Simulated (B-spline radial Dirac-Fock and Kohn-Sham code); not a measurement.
# Anomalous scattering factors of Pu, 690.2 eV to 2.243 keV

Model: the dispersion relation over Dirac-Hartree-Slater subshell photoionisation cross sections, with the Kissel-Pratt high-energy constant (isolated atom, no bound-bound lines or fine structure). Program: a B-spline atomic structure program. The forward scattering factor is f₀ + f′ + i f″.

The run's input, task.json:

```json
{"items": [{
  "Z": 94,
  "q": 0,
  "cfg": [[1, 0, 2], [2, 0, 2], [2, 1, 6], [3, 0, 2], [3, 1, 6], [3, 2, 10], [4, 0, 2], [4, 1, 6], [4, 2, 10], [4, 3, 14], [5, 0, 2], [5, 1, 6], [5, 2, 10], [5, 3, 6], [6, 0, 2], [6, 1, 6], [7, 0, 2]],
  "A": 244,
  "rrms": 5.8948,
  "do": "dispersion",
  "hv": [690.2, 759.6, 910.5, 1000.0, 1253.6, 1336.0, 1345.0, 1486.9, 1849.0, 2000.0, 2120.0, 2243.0, 2888.0, 2984.4, 3510.0, 3741.0, 4000.0, 4046.0, 4510.9, 4933.0, 5414.7, 5778.0, 6000.0, 6403.9, 6543.0, 6930.3, 7176.0, 8047.8, 9251.7, 10630.0, 11250.0, 12000.0, 15000.0, 16500.0, 17479.3, 22162.9, 24209.8, 25930.0, 30000.0, 31560.0, 32030.0, 40000.0, 41390.0, 46150.0],
  "edges": {"K": 121791.0, "L1": 23104.0, "L2": 22266.0, "L3": 18057.0, "M1": 5933.0, "M2": 5547.0, "M3": 4563.0, "M4": 3970.0, "M5": 3775.0, "N1": 1559.0, "N2": 1380.0, "N3": 1123.0, "N4": 846.0, "N5": 798.0, "N6": 436.0, "N7": 424.0, "O1": 350.0, "O2": 283.0, "O3": 213.0, "O4": 113.0, "O5": 102.0}
}]}
```

Run with: `python xray2_run.py task.json out`

Edges near this range: N1 1559.0 eV, N2 1380.0 eV, N3 1123.0 eV, N4 846.0 eV, N5 798.0 eV.

```tsv
hν (eV)	λ (Å)	f′ (e)	f″ (e)
690.2	17.96	-63.028	40.360
759.6	16.32	-57.486	39.401
910.5	13.62	-46.863	42.560
1000	12.40	-41.393	40.141
1253.6	9.890	?	?
1336	9.280	-29.833	33.710
1345	9.218	-29.657	33.497
1486.9	8.338	-26.950	30.797
1849	6.705	-22.723	25.034
2000	6.199	-21.854	22.946
2120	5.848	-21.410	21.473
2243	5.528	-21.135	20.112
```

Problem. What are f′ and f″ at Mg Kα (1253.6 eV)?

Solution. f′ = -31.924 and f″ = 35.735 electrons. By the optical theorem f″ corresponds to a photoabsorption cross section 2 rₑ λ f″ = 1.99e+06 b.

Values without a named source are computed, but for edge energies of neutral atoms, which are taken from tables.
